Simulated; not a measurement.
All-electron atom: the magnesium ion Mg+ in [He] 2p6 3s1 3d2 (not the ground configuration). Calculated with a radial shooting solver on a logarithmic mesh with Libxc functionals: scalar-relativistic Kohn-Sham, r2SCAN, spin-polarised, spherical densities, finite nucleus; open shells are filled with parallel spins first; meta-GGA in the generalised Kohn-Sham scheme; Fermi nuclear charge, rms radius 3.057 fm.

Local quantities along the radius. ELF = 1/(1 + alpha^2) is the electron localisation function; alpha = (tau - tau_W)/tau_unif compares the Pauli kinetic energy density with that of the uniform gas (summed over spins). tau is taken from the large components.

r (bohr)	ELF	alpha
0.007785	1.000	0.01052
0.01006	1.000	0.01128
0.01289	1.000	0.01231
0.01651	1.000	0.01381
0.02133	1.000	0.01611
0.02734	1.000	0.01952
0.03503	0.999	0.02498
0.04525	0.999	0.03461
0.05799	0.997	0.05181
0.07431	0.993	0.08609
0.09599	0.974	0.1649
0.123	0.892	0.3478
0.1576	0.628	0.7700
0.2036	0.314	1.477
0.2609	0.262	1.677
0.3344	0.414	1.189
0.4319	0.607	0.8044
0.5535	0.683	0.6808
0.7093	0.642	0.7464
0.9162	0.400	1.226
1.174	0.118	2.738
1.505	0.157	2.321
1.944	0.401	1.222
2.491	0.387	1.258
3.192	0.252	1.722
4.123	0.133	2.558
5.283	0.057	4.085
6.77	0.014	8.456
8.745	0.001	27.79
11.21	0.000	150.7

On this mesh the ELF has minima near r = 0.23, 1.3 bohr, which separate the shells, and maxima near 0.55 (0.68), 2.2 (0.42).

Time and hardware: the run behind this took 0.12 s of wall time on one thread of Intel Xeon Platinum 8375C. The host was shared with other jobs.
